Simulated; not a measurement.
All-electron atom: Mo V in [Kr] 4d2. Method: scalar-relativistic Kohn-Sham, PBE, spin-polarised, spherical densities, finite nucleus; open shells are filled with parallel spins first (spin-orbit coupling, left out, can overturn this in heavy ions); Fermi nuclear charge, rms radius 4.4091 fm; computed with a radial shooting solver on a logarithmic mesh with Libxc functionals.

Unscreened Slater integrals over Kohn-Sham orbitals (cm^-1). They are taken over the spin-up orbitals.

| integral | value |
|---|---|
| F0(4d,4d) | 130700 |
| F2(4d,4d) | 67020 |
| F4(4d,4d) | 44322 |
| F0(4d,4p) | 144780 |
| F2(4d,4p) | 72573 |
| G1(4d,4p) | 90823 |
| G3(4d,4p) | 55882 |
| F0(4d,4s) | 149460 |
| G2(4d,4s) | 66194 |
| F0(4d,3d) | 174780 |
| F2(4d,3d) | 33085 |
| F4(4d,3d) | 14429 |
| G0(4d,3d) | 10866 |
| G2(4d,3d) | 12218 |
| G4(4d,3d) | 9191.4 |
| F0(4p,4p) | 165210 |
| F2(4p,4p) | 87424 |
| F0(4p,4s) | 172510 |
| G1(4p,4s) | 117470 |
| F0(4p,3d) | 213320 |
| F2(4p,3d) | 49772 |
| G1(4p,3d) | 16039 |
| G3(4p,3d) | 15483 |
| F0(4s,4s) | 181070 |
| F0(4s,3d) | 230300 |
| G2(4s,3d) | 19046 |
| F0(3d,3d) | 481910 |
| F2(3d,3d) | 237330 |
| F4(3d,3d) | 150770 |

Derived for the open shells (J is the average intra-shell exchange parameter used in DFT+U). 4d: Racah B = F2/49 - 5 F4/441 = 865.2 cm^-1, C = 35 F4/441 = 3518 cm^-1, C/B = 4.07, F4/F2 = 0.661, J = (F2 + F4)/14 = 7953 cm^-1.

Time and hardware: the calculation behind this took 0.27 s (wall time) on one thread (processor not recorded).
